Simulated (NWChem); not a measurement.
System: AlH5SO3; SMILES of its parts S.[OH][Al]([OH])[OH]

Input file for NWChem:

```
start job
memory heap 200 mb stack 900 mb global 1100 mb
geometry units angstroms
  Al     0.572373     0.165621    -0.366808
  O      0.830361     1.673711     0.292593
  H      1.372282     2.141323     0.907783
  O      1.501824    -1.134890     0.059243
  H      1.962980    -1.952869    -0.014054
  O     -0.378769     0.105995    -1.743816
  H     -0.535247     0.519213    -2.577800
  S     -1.424490    -0.460095     1.039476
  H     -2.067582     0.552884     0.472746
  H     -1.745117    -1.292735     0.057587
end
basis spherical
  * library def2-svp
end
dft
  xc xpbe96 cpbe96
  disp vdw 4
  iterations 150
end
driver
  maxiter 120
end
task dft optimize
task dft freq
```

NWChem printed, in part:

```
             Northwest Computational Chemistry Package (NWChem) 7.3.0
             --------------------------------------------------------

 C1  symmetry detected

                             Geometry "geometry" -> ""
                             -------------------------

 Output coordinates in angstroms (scale by  1.889725989 to convert to a.u.)

  No.       Tag          Charge          X              Y              Z
 ---- ---------------- ---------- -------------- -------------- --------------
    1 Al                  13.0000    -0.01141134    -0.70631542    -0.02007076
    2 O                    8.0000     1.02565123    -0.99397993     1.25172061
    3 H                    1.0000     1.04822034    -1.26641465     2.15508546
    4 O                    8.0000    -1.64388002    -0.92966368     0.12787868
    5 H                    1.0000    -2.53234953    -1.13444785    -0.10836763
    6 O                    8.0000     0.68636486    -0.57330774    -1.53657817
    7 H                    1.0000     1.32256669    -0.95962878    -2.11689454
    8 S                   16.0000    -0.06613405     1.80675907     0.17506782
    9 H                    1.0000     1.23045674     1.79855230    -0.10717613
   10 H                    1.0000    -0.40749071     1.81150500    -1.10698138

 Effective nuclear repulsion energy (a.u.)     305.6155601873

                                Z-matrix (autoz)
                                --------

 Units are Angstrom for bonds and degrees for angles

      Type          Name      I     J     K     L     M      Value
      ----------- --------  ----- ----- ----- ----- ----- ----------
    1 Stretch                  1     2                       1.66604
    2 Stretch                  1     4                       1.65431
    3 Stretch                  1     6                       1.67463
    4 Stretch                  1     8                       2.52123
    5 Stretch                  2     3                       0.94382
    6 Stretch                  4     5                       0.94187
    7 Stretch                  6     7                       0.94380
    8 Stretch                  8     9                       1.32698
    9 Stretch                  8    10                       1.32672
   10 Bend                     1     2     3               142.68959
   11 Bend                     1     4     5               159.68037
   12 Bend                     1     6     7               143.62735
   13 Bend                     1     8     9                87.48766
   14 Bend                     1     8    10                86.23630
   15 Bend                     2     1     4               121.51169
   16 Bend                     2     1     6               116.46356
   17 Bend                     2     1     8                97.26926
   18 Bend                     4     1     6               120.19119
   19 Bend                     4     1     8                96.09822
   20 Bend                     6     1     8                89.99803
   21 Bend                     9     8    10                92.63014
   22 Torsion                  2     1     4     5        -147.96188
   23 Torsion                  2     1     6     7          44.33762
   24 Torsion                  2     1     8     9          63.55257
   25 Torsion                  2     1     8    10         156.35649
   26 Torsion                  3     2     1     4          -0.87797
   27 Torsion                  3     2     1     6        -165.47912
   28 Torsion                  3     2     1     8         100.88256
   29 Torsion                  4     1     6     7        -120.47919
   30 Torsion                  4     1     8     9        -173.52288
   31 Torsion                  4     1     8    10         -80.71896
   32 Torsion                  5     4     1     6          16.07497
   33 Torsion                  5     4     1     8         109.63642
   34 Torsion                  6     1     8     9         -53.14204
   35 Torsion                  6     1     8    10          39.66189
   36 Torsion                  7     6     1     8         142.46217

  pbe96 is a nonlocal functional; adding pw91lda local functional.

                           NWChem Geometry Optimization
                           ----------------------------

 maximum gradient threshold         (gmax) =   0.000450
 rms gradient threshold             (grms) =   0.000300
 maximum cartesian step threshold   (xmax) =   0.001800
 rms cartesian step threshold       (xrms) =   0.001200
 fixed trust radius                (trust) =   0.300000
 source of zmatrix                         =   autoz

          -------------------
          Energy Minimization
          -------------------

 Using diagonal initial Hessian
 Scaling for Hessian diagonals: bonds = 1.00  angles = 0.25  torsions = 0.10

          --------
          Step   0

                                 NWChem DFT Module
                                 -----------------

 Summary of "ao basis" -> "ao basis" (spherical)
 ------------------------------------------------------------------------------
       Tag                 Description            Shells   Functions and Types
 ---------------- ------------------------------  ------  ---------------------
 Al                         def2-svp                 8       18   4s3p1d
 O                          def2-svp                 6       14   3s2p1d
 H                          def2-svp                 3        5   2s1p
 S                          def2-svp                 8       18   4s3p1d

            General Information
            -------------------
          SCF calculation type: DFT
          Wavefunction type:  closed shell.
          No. of atoms     :    10
          No. of electrons :    58
           Alpha electrons :    29
            Beta electrons :    29
          Charge           :     0
          Spin multiplicity:     1
          Use of symmetry is: off; symmetry adaption is: off
          Maximum number of iterations: 150
          AO basis - number of functions:   103
                     number of shells:    49
          Convergence on energy requested:  1.00D-06
          Convergence on density requested:  1.00D-05
          Convergence on gradient requested:  5.00D-04

              XC Information
              --------------
          PerdewBurkeErnzerhof Exchange Functional  1.000
            Perdew 1991 LDA Correlation Functional  1.000 local
           PerdewBurkeErnz. Correlation Functional  1.000 non-local

             Grid Information
             ----------------
          Grid used for XC integration:  medium
          Radial quadrature: Mura-Knowles
          Angular quadrature: Lebedev.
          Tag              B.-S. Rad. Rad. Pts. Rad. Cut. Ang. Pts.
          ---              ---------- --------- --------- ---------
          Al                  1.25       88           9.0       590
          O                   0.60       49          11.0       434
          H                   0.35       45          12.0       434
          S                   1.00       88          10.0       590
          Grid pruning is: on
          Number of quadrature shells:   548
          Spatial weights used:  Erf1

           DFT-D3BJ Model
          s6 scale factor  :        1.000000000000
          s8 scale factor  :        0.787500000000
          a1 parameter     :        0.428900000000
          a2 parameter     :        4.440700000000
              vdW contrib  :       -0.007436688954

[...]

      ----------------------
      Optimization converged
      ----------------------

  Step       Energy      Delta E   Gmax     Grms     Xrms     Xmax
  ---- ---------------- -------- -------- -------- -------- --------
@   35    -868.54746381 -6.2D-08  0.00010  0.00003  0.00069  0.00158
                                     ok       ok       ok       ok

                                Z-matrix (autoz)
                                --------

 Units are Angstrom for bonds and degrees for angles

      Type          Name      I     J     K     L     M      Value     Gradient
      ----------- --------  ----- ----- ----- ----- ----- ---------- ----------
    1 Stretch                  1     2                       1.73362   -0.00010
    2 Stretch                  1     4                       1.72541    0.00006
    3 Stretch                  1     6                       1.75982    0.00004
    4 Stretch                  1     8                       2.57443   -0.00002
    5 Stretch                  2     3                       0.97013   -0.00004
    6 Stretch                  4     5                       0.96921    0.00004
    7 Stretch                  6     7                       0.97102    0.00003
    8 Stretch                  8     9                       1.36567    0.00003
    9 Stretch                  8    10                       1.38812   -0.00003
   10 Bend                     1     2     3               118.57338   -0.00001
   11 Bend                     1     4     5               120.58707    0.00000
   12 Bend                     1     6     7               119.86408    0.00001
   13 Bend                     1     8     9                81.13748    0.00000
   14 Bend                     1     8    10                68.35222   -0.00001
   15 Bend                     2     1     4               117.31026    0.00000
   16 Bend                     2     1     6               114.84570   -0.00000
   17 Bend                     2     1     8                96.66609    0.00002
   18 Bend                     4     1     6               122.40444   -0.00000
   19 Bend                     4     1     8               112.13589   -0.00001
   20 Bend                     6     1     8                83.75556   -0.00000
   21 Bend                     9     8    10                91.97735   -0.00000
   22 Torsion                  2     1     4     5        -171.02849    0.00001
   23 Torsion                  2     1     6     7          53.02696   -0.00000
   24 Torsion                  2     1     8     9           8.43835   -0.00000
   25 Torsion                  2     1     8    10         104.14626   -0.00001
   26 Torsion                  3     2     1     4          -4.59909   -0.00001
   27 Torsion                  3     2     1     6        -159.25188   -0.00001
   28 Torsion                  3     2     1     8         114.56481   -0.00001
   29 Torsion                  4     1     6     7        -100.19475    0.00000
   30 Torsion                  4     1     8     9         131.54718    0.00001
   31 Torsion                  4     1     8    10        -132.74491    0.00001
   32 Torsion                  5     4     1     6         -18.42376    0.00000
   33 Torsion                  5     4     1     8          78.41738   -0.00001
   34 Torsion                  6     1     8     9        -105.94078    0.00000
   35 Torsion                  6     1     8    10         -10.23287   -0.00000
   36 Torsion                  7     6     1     8         147.50183    0.00001

                         Geometry "geometry" -> "geometry"
                         ---------------------------------

 Output coordinates in angstroms (scale by  1.889725989 to convert to a.u.)

  No.       Tag          Charge          X              Y              Z
 ---- ---------------- ---------- -------------- -------------- --------------
    1 Al                  13.0000    -0.11959859    -0.57364176    -0.02908677
    2 O                    8.0000     1.19650934    -0.72240148     1.08947090
    3 H                    1.0000     1.02132213    -1.10412446     1.96396503
    4 O                    8.0000    -1.64191747    -1.23108160     0.44772819
    5 H                    1.0000    -2.37320402    -1.29133868    -0.18548875
    6 O                    8.0000     0.35727972    -0.42677683    -1.71668273
    7 H                    1.0000     0.95446791    -1.08409372    -2.10934009
    8 S                   16.0000    -0.15585083     1.99934220    -0.10741996
    9 H                    1.0000     0.99315370     1.82686215     0.61028025
   10 H                    1.0000     0.41983234     1.46031250    -1.24974211

 Effective nuclear repulsion energy (a.u.)     297.5746386746

[...]

 Rotational Constants
 --------------------
 A=   0.110072 cm-1  (  0.158365 K)
 B=   0.064971 cm-1  (  0.093477 K)
 C=   0.064131 cm-1  (  0.092268 K)

 Temperature                      =   298.15K
 frequency scaling parameter      =   1.0000

 Zero-Point correction to Energy  =   35.537 kcal/mol  (  0.056632 au)
 Thermal correction to Energy     =   41.557 kcal/mol  (  0.066226 au)
 Thermal correction to Enthalpy   =   42.149 kcal/mol  (  0.067169 au)

 Total Entropy                    =   93.539 cal/mol-K
   - Translational                =   40.037 cal/mol-K (mol. weight = 111.9775)
   - Rotational                   =   27.643 cal/mol-K (symmetry #  =        1)
   - Vibrational                  =   25.859 cal/mol-K

 Cv (constant volume heat capacity) =   31.833 cal/mol-K
   - Translational                  =    2.979 cal/mol-K
   - Rotational                     =    2.979 cal/mol-K
   - Vibrational                    =   25.874 cal/mol-K

[normal modes left out]

 ----------------------------------------------------------------------------
 Normal Eigenvalue ||           Projected Infra Red Intensities
  Mode   [cm**-1]  || [atomic units] [(debye/angs)**2] [(KM/mol)] [arbitrary]
 ------ ---------- || -------------- ----------------- ---------- -----------
    1       -0.000 ||    0.000106           0.002         0.103       0.018
    2       -0.000 ||    0.000045           0.001         0.044       0.007
    3        0.000 ||    0.000007           0.000         0.007       0.001
    4        0.000 ||    0.000068           0.002         0.067       0.011
    5        0.000 ||    0.000131           0.003         0.127       0.022
    6        0.000 ||    0.000075           0.002         0.073       0.012
    7       59.035 ||    0.005457           0.126         5.320       0.903
    8      122.493 ||    0.008799           0.203         8.577       1.456
    9      158.759 ||    0.083060           1.916        80.971      13.742
   10      186.240 ||    0.030561           0.705        29.793       5.056
   11      193.856 ||    0.002586           0.060         2.521       0.428
   12      232.947 ||    0.024061           0.555        23.456       3.981
   13      268.666 ||    0.010429           0.241        10.167       1.726
   14      274.560 ||    0.026363           0.608        25.700       4.362
   15      306.033 ||    0.158318           3.653       154.336      26.194
   16      312.273 ||    0.108914           2.513       106.175      18.020
   17      395.004 ||    0.044622           1.029        43.500       7.383
   18      504.482 ||    0.177486           4.095       173.022      29.365
   19      597.449 ||    0.094832           2.188        92.447      15.690
   20      638.889 ||    0.134261           3.098       130.884      22.214
   21      646.447 ||    0.110882           2.558       108.094      18.346
   22      680.556 ||    0.175960           4.060       171.535      29.113
   23      854.919 ||    0.115665           2.668       112.756      19.137
   24      889.036 ||    0.110185           2.542       107.414      18.230
   25     1159.920 ||    0.000260           0.006         0.253       0.043
   26     2370.167 ||    0.208888           4.819       203.635      34.561
   27     2601.308 ||    0.011675           0.269        11.381       1.932
   28     3792.748 ||    0.059918           1.382        58.411       9.914
   29     3805.582 ||    0.053463           1.233        52.119       8.846
   30     3819.082 ||    0.056137           1.295        54.725       9.288
 ----------------------------------------------------------------------------
```

Level: PBE-D3(BJ)/def2-SVP.
